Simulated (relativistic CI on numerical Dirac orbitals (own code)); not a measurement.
# Calculated levels, Md60+

Calculated at this level of theory: Dirac-Coulomb-Breit CI, orbitals from a KLI potential per configuration, model QED, unscaled Slater integrals (own radial code, finite nucleus).

CI space (outside the closed core [Ar] 3d10): 4s²4p⁶4d⁵, 4s²4p⁶4d⁴4f, 4s²4p⁵4d⁶, 4s²4p⁵4d⁵4f, 4s4p⁶4d⁶, 4s4p⁶4d⁵4f, 4s²4p⁶4d⁴5s, 4s²4p⁶4d³4f5s, 4s²4p⁶4d⁴5p, 4s²4p⁶4d⁴5d, 4s²4p⁵4d⁵5s, 4s²4p⁶4d⁴5f, 4p⁶4d⁶4f, 4s²4p⁶4d³5s5p, 4s4p⁶4d⁴4f5s, 4s²4p⁶4d⁴5g, 4s²4p⁶4d⁴6s, 4p⁶4d⁷, 4p⁵4d⁸, 4p⁵4d⁷4f, 4s²4p⁶4d³5s², 4s²4p⁶4d²4f5s², 4s²4p⁵4d³4f5s², 4s4p⁶4d³4f5s². Double excitations out of closed p, d and f shells are left out; levels of such configurations are missing from the list, as are those of other unlisted configurations, and high levels can miss mixing partners. These lack a partner that the ground configuration has and come out too high: 4s²4p⁵4d⁵5s.

The lowest level is 4s²4p⁶4d⁵ ²D5/2, with 28 % of that term; Hund's rules for 4s²4p⁶4d⁵ give ⁶S with J = 5/2, of which the calculation keeps J, while another term leads.

```tsv
No.	Configuration	Term	J	E (eV)	%	Next component (%)	Landé g	jj configuration (%)
1	4s²4p⁶4d⁵	²D	5/2	0.000	28	22 ⁴P	1.226	4d5/2 (99)
2	4s²4p⁶4d⁵	⁶S	5/2	83.741	29	24 ⁴P	1.317	4d3/2^3 4d5/2^2 (98)
3	4s²4p⁶4d⁵	⁴G	7/2	90.842	29	26 ²F	1.168	4d3/2^3 4d5/2^2 (99)
4	4s²4p⁶4d⁵	²H	11/2	91.800	47	27 ⁴G	1.089	4d3/2^3 4d5/2^2 (99)
5	4s²4p⁶4d⁵	⁴D	3/2	92.327	37	25 ⁴P	1.114	4d3/2^3 4d5/2^2 (99)
6	4s²4p⁶4d⁵	²G	9/2	95.407	37	22 ⁴F	1.126	4d3/2^3 4d5/2^2 (99)
7	4s²4p⁶4d⁵	²D	5/2	98.335	41	22 ²F	1.119	4d3/2^3 4d5/2^2 (98)
8	4s²4p⁶4d⁵	²F	7/2	100.578	40	38 ²G	1.055	4d3/2^3 4d5/2^2 (99)
9	4s²4p⁶4d⁵	²S	1/2	101.544	37	32 ⁴P	1.701	4d3/2^3 4d5/2^2 (98)
10	4s²4p⁶4d⁵	²D	3/2	113.861	67	16 ⁴F	0.806	4d3/2^3 4d5/2^2 (98)
11	4s²4p⁶4d⁵	⁶S	5/2	173.893	40	25 ⁴G	1.344	4d3/2^2 4d5/2^3 (98)
12	4s²4p⁶4d⁵	⁴D	7/2	179.682	52	43 ⁴G	1.208	4d3/2^2 4d5/2^3 (99)
13	4s²4p⁶4d⁵	⁴G	11/2	179.984	51	48 ²I	1.093	4d3/2^2 4d5/2^3 (99)
14	4s²4p⁶4d⁵	⁴G	9/2	181.266	65	34 ²G	1.142	4d3/2^2 4d5/2^3 (99)
15	4s²4p⁶4d⁵	²I	13/2	183.468	99	1 4s²4p⁵4d⁵4f ²I	1.067	4d3/2^2 4d5/2^3 (99)
16	4s²4p⁶4d⁵	⁴D	1/2	184.542	79	19 ²S	0.407	4d3/2^2 4d5/2^3 (99)
17	4s²4p⁶4d⁵	²F	5/2	186.157	42	33 ⁴D	1.016	4d3/2^2 4d5/2^3 (99)
18	4s²4p⁶4d⁵	⁴P	3/2	186.304	54	36 ⁴F	1.157	4d3/2^2 4d5/2^3 (99)
19	4s²4p⁶4d⁵	²H	9/2	190.137	52	47 ⁴F	1.102	4d3/2^2 4d5/2^3 (99)
20	4s²4p⁶4d⁵	²G	7/2	191.193	61	36 ²F	0.982	4d3/2^2 4d5/2^3 (99)
21	4s²4p⁶4d⁵	²D	3/2	192.421	81	18 ⁴D	0.866	4d3/2^2 4d5/2^3 (98)
22	4s²4p⁶4d⁵	⁴F	5/2	192.906	66	26 ²D	1.052	4d3/2^2 4d5/2^3 (99)
23	4s²4p⁶4d⁵	⁴P	1/2	197.255	51	45 ²P	1.737	4d3/2^2 4d5/2^3 (96)
24	4s²4p⁶4d⁵	²G	7/2	197.442	49	31 ²F	1.026	4d3/2^2 4d5/2^3 (99)
25	4s²4p⁶4d⁵	²G	9/2	202.632	81	10 ²H	1.101	4d3/2^2 4d5/2^3 (99)
26	4s²4p⁶4d⁵	²P	3/2	211.960	74	23 ²D	1.177	4d3/2^2 4d5/2^3 (99)
27	4s²4p⁶4d⁵	²D	5/2	215.521	83	9 ²F	1.176	4d3/2^2 4d5/2^3 (98)
28	4s²4p⁶4d⁵	⁴P	5/2	272.013	32	25 ²F	1.265	4d3/2 4d5/2^4 (99)
29	4s²4p⁶4d⁵	²F	7/2	278.203	28	26 ⁴F	1.179	4d3/2 4d5/2^4 (99)
30	4s²4p⁶4d⁵	²H	11/2	279.252	52	26 ²I	1.075	4d3/2 4d5/2^4 (99)
```

Energies count from the lowest computed level. Filled j subshells are mostly left out of the jj labels.

The mean weight of the leading LS term, summed over parents, in these 30 levels is 53 %, and that of the leading jj configuration (from the same eigenvectors) 99 %, so jj coupling describes them better and the LS labels are nominal.

At this charge energies of transitions that change n are usually good to better than 1 %, and those within a shell (Δn = 0) to a few per cent.

LS names give the leading component of a level, which can be under half, so a name can repeat, a term be missing and a line seem to break the LS rules.

Run time: the run behind this took 12 s (wall time) on one thread of AMD EPYC 7B13 (Zen 3). The host was shared with other jobs, which can slow a run.
